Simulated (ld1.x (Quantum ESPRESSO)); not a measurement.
# PBE PAW dataset for ruthenium, fully relativistic all-electron reference.

Input for ld1.x (Quantum ESPRESSO) 7.5:

```
&input
   title='Ru', zed=44., rel=2, dft='PBE', iswitch=3,
   config='[Kr] 4d8 5s0 5p0', rel_dist='average',
   nld=5, rlderiv=2.25, eminld=-7.0, emaxld=5.0, deld=0.02
 /
 &inputp
   pseudotype=3, lpaw=.true., tm=.true., lloc=-1, rcloc=0.80,
   nlcc=.false.,
   which_augfun='BESSEL', rmatch_augfun=0.30,
   file_pseudopw='Ru.UPF', file_wfcaegen='ae.wfc', file_wfcncgen='nc.wfc', file_beta='beta', file_chi='chi', file_wfcusgen='us.wfc'
 /
6
4S  1  0   2.00   0.00  1.35  1.55  0.0
5S  2  0   0.00   0.00  1.35  1.55  0.0
4P  2  1   6.00   0.00  1.90  2.05  0.0
5P  3  1   0.00   0.00  1.90  2.05  0.0
4D  3  2   8.00   0.00  0.35  0.45  0.0
4D  3  2   0.00   0.15  0.35  0.45  0.0
 &test
   configts(1)='4s2 4p6 4d8 5s0 5p0'
 /
```

Command:

```bash
ld1.x < Ru.in > Ru.out
```

Resulting log (shortened: banner, matrices, multipoles, cross overlaps and the repeated all-electron block are left out):

```
[... start of the log left out ...]
     Speed at rcutus      0.396 a.u.,  v/c =  0.002893,  (v/c)^2 =  0.00000837

     Wfc 4P LC norm =  0.99970759 SC norm =  0.00029229 missing  0.00000012
     Speed at rcutus      0.416 a.u.,  v/c =  0.003032,  (v/c)^2 = -0.00000920

     Wfc 4P LC norm =  0.99972142 SC norm =  0.00027811 missing  0.00000047
     Speed at rcutus      0.420 a.u.,  v/c =  0.003062,  (v/c)^2 = -0.00000937

     Wfc 5P LC norm =  0.99999078 SC norm =  0.00000834 missing  0.00000089
     Speed at rcutus      0.248 a.u.,  v/c =  0.001812,  (v/c)^2 =  0.00000328

     Wfc 5P LC norm =  0.99999165 SC norm =  0.00000617 missing  0.00000218
     Speed at rcutus      0.220 a.u.,  v/c =  0.001604,  (v/c)^2 =  0.00000257

     Wfc 4D LC norm =  0.99986625 SC norm =  0.00013372 missing  0.00000003
     Speed at rcutus      0.599 a.u.,  v/c =  0.004370,  (v/c)^2 =  0.00001910

     Wfc 4D LC norm =  0.99987051 SC norm =  0.00012440 missing  0.00000509
     Speed at rcutus      0.651 a.u.,  v/c =  0.004754,  (v/c)^2 =  0.00002260
      Wfc-us  4S rcutus= 1.554  Estimated cut-off energy=    22.39 Ry
      Wfc-us  5S rcutus= 1.554  Estimated cut-off energy=    44.24 Ry
      Wfc-us  4P rcutus= 2.046  Estimated cut-off energy=    20.84 Ry
      Wfc-us  4P rcutus= 2.046  Estimated cut-off energy=    20.73 Ry
      Wfc-us  5P rcutus= 2.046  Estimated cut-off energy=    39.03 Ry
      Wfc-us  5P rcutus= 2.046  Estimated cut-off energy=    38.77 Ry
      Wfc-us  4D rcutus= 0.445  Estimated cut-off energy=   725.52 Ry
      Wfc-us  4D rcutus= 0.445  Estimated cut-off energy=   716.87 Ry
      Wfc-us  4D rcutus= 0.445  Estimated cut-off energy=   730.71 Ry
      l=   2 integral=    0.000009253 r(ikk)     0.842240536

 %%%%%%%%%%%%%%%%%%%%%%%%%%%%%%%%%%%%%%%%%%%%%%%%%%%%%%%%%%%%%%%%%%%%%%%%%%%%%%
     Error in routine compute_chi (1):
     chi too large beyond r_c
 %%%%%%%%%%%%%%%%%%%%%%%%%%%%%%%%%%%%%%%%%%%%%%%%%%%%%%%%%%%%%%%%%%%%%%%%%%%%%%

     stopping ...
```

The run stopped because the function χ = (ε − T − V_loc)φ does not vanish beyond the cutoff radius.

The run took about 0.14 s on one core of a shared server CPU.
